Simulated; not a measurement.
Input (PBE0/def2-TZVP):

Input:
```yaml
crystal:
  periodic: [false, false, false]
  atoms:
    - {symbol: Ge, position_ang: [-0.01104719, -0.02428911, 0.76784213]}
    - {symbol: Br, position_ang: [1.09411213, -1.62548576, -0.38711500]}
    - {symbol: Br, position_ang: [-1.08401184, 1.64769295, -0.31491209]}
basis:
  gaussian:
    orbitals: def2-TZVP
hamiltonian:
  xc: {name: PBE0}
total_charge: 1
magnetization: {spin_polarized: true, initial_magnetization: 1}
```

Output:

```
WARN dft: RAYON_NUM_THREADS=1 ignored (pool sized by the plan → 1); use --threads N
Functional definition: PBE0
integrals: 0.11 GiB planned
981 factors; integrals over basis functions are off by at most 5.4e-4 eV
mean field: 1.50 GiB planned
mean field evaluation 1: about -196578.1293 eV, gradient 2.0e1 eV
mean field evaluation 2: about -196573.3136 eV, gradient 3.9e1 eV
mean field evaluation 4: about -196580.4521 eV, gradient 1.6e0 eV
mean field evaluation 8: about -196580.5199 eV, gradient 1.0e-1 eV
mean field evaluation 16: about -196580.5200 eV, gradient 1.5e-4 eV
mean field -196580.51995066 eV, -7224.2008611247 hartree, gradient 2.8e-5 eV, S^2 0.757723; 0 other end points of the search recorded, 0 dependent functions left out
reference -196580.51997387 eV, -7224.2008619775 hartree; 51, 50 occupied and 93, 94 virtual orbitals, 981 factors
Total energy: -196580.51997387 eV, -7224.2008619775 hartree
```
